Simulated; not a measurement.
Consider the formal exchange of groups at the Si–Ge bond: `[OH][GeH]([F])[SiH3]` + `C[CH2][SbH2]` → `C[CH2][SbH][SiH3]` + `[OH][GeH2][F]`.

Gas-phase electronic energies from the program, PBE0-D4/def2-TZVP geometries. CCSD(T)/CBS is the MP2 limit (def2-TZVPP, def2-QZVPP) plus CCSD(T) − MP2 in def2-TZVPP, frozen cores. Functionals use def2-TZVPP. B3LYP here is the variant with VWN-RPA as its local correlation; programs differ in this. Elements past krypton have def2 core potentials. For Ge, Sb outer-core shells are correlated without core-valence functions, which leaves a few kJ/mol of doubt a bond. Scalar relativity is left out up to krypton. Each species was taken in one conformer, which may not be the lowest.

```json
{"level": "r2SCAN-D4", "ΔE (kJ/mol)": "-17.4", "difference from CCSD(T)/CBS": "4.1"}
{"level": "B3LYP-D4", "ΔE (kJ/mol)": "-15.6", "difference from CCSD(T)/CBS": "5.9"}
{"level": "r2SCANh-D4", "ΔE (kJ/mol)": "-18.4", "difference from CCSD(T)/CBS": "3.1"}
{"level": "BHLYP-D4", "ΔE (kJ/mol)": "-18.4", "difference from CCSD(T)/CBS": "3.1"}
{"level": "CAM-B3LYP-D4", "ΔE (kJ/mol)": "-14.0", "difference from CCSD(T)/CBS": "7.5"}
{"level": "ωB97X-V", "ΔE (kJ/mol)": "-15.6", "difference from CCSD(T)/CBS": "5.9"}
{"level": "PBE-QIDH", "ΔE (kJ/mol)": "-22.1", "difference from CCSD(T)/CBS": "-0.6"}
{"level": "PBE0", "ΔE (kJ/mol)": "-17.1", "difference from CCSD(T)/CBS": "4.4"}
{"level": "B3LYP", "ΔE (kJ/mol)": "-13.0", "difference from CCSD(T)/CBS": "8.5"}
{"level": "r2SCANh", "ΔE (kJ/mol)": "-17.9", "difference from CCSD(T)/CBS": "3.6"}
{"level": "r2SCAN0", "ΔE (kJ/mol)": "-19.2", "difference from CCSD(T)/CBS": "2.3"}
{"level": "CAM-B3LYP", "ΔE (kJ/mol)": "-12.4", "difference from CCSD(T)/CBS": "9.1"}
{"level": "RPA@PBE/def2-TZVPP", "ΔE (kJ/mol)": "-15.4", "difference from CCSD(T)/CBS": "6.1"}
{"level": "MP2/def2-SVP", "ΔE (kJ/mol)": "-27.4", "difference from CCSD(T)/CBS": "-5.9"}
{"level": "HF/def2-QZVPP", "ΔE (kJ/mol)": "-18.9", "difference from CCSD(T)/CBS": "2.6"}
{"level": "MP2/def2-QZVPP", "ΔE (kJ/mol)": "-28.3", "difference from CCSD(T)/CBS": "-6.8"}
{"level": "CCSD(T)/CBS", "ΔE (kJ/mol)": "-21.5", "difference from CCSD(T)/CBS": "0"}
```

Largest T1 diagnostic among the species: 0.013.

From BLYP to BHLYP (50 % exact exchange), in def2-TZVPP and without D4, ΔE moves by −4.9 kJ/mol. Leaving LDA and LC-ωPBE aside and taking each functional with its dispersion term where it has one, the values, not all of them listed here, spread over 10.0 kJ/mol, from PBE-QIDH to B97M-V.

CCSD(T)/CBS has its own doubt, a few kJ/mol and more with outer-core shells, so smaller differences from it don't rank the levels.

Wall times of runs on species here (6 to 13 atoms): LC-wPBE/def2-TZVPP single point (2 runs), 1.2 to 2.6 s each on 2 to 4 threads; CCSD(T)/def2-QZVPP single point, 3.1 s on one NVIDIA H100 GPU, with 2 threads; r2SCAN-D4/def2-TZVPP single point (4 runs), 2.2 to 6.5 s each on 2 to 4 threads; CCSD(T)/def2-SVP single point (4 runs), 1.8 to 7.5 s each on 2 to 4 threads; MP2/def2-QZVPP single point (3 runs), 17 to 29 s each on 2 to 4 threads; CCSD(T)/def2-TZVPP single point (4 runs), 2.6 s to 4.6 min each on 2 to 4 threads, plus one NVIDIA H100 GPU for one of the runs. They ran on various AMD EPYC and Arm Neoverse processors (where recorded). Some hosts and some GPUs were shared, and the program was a development build.
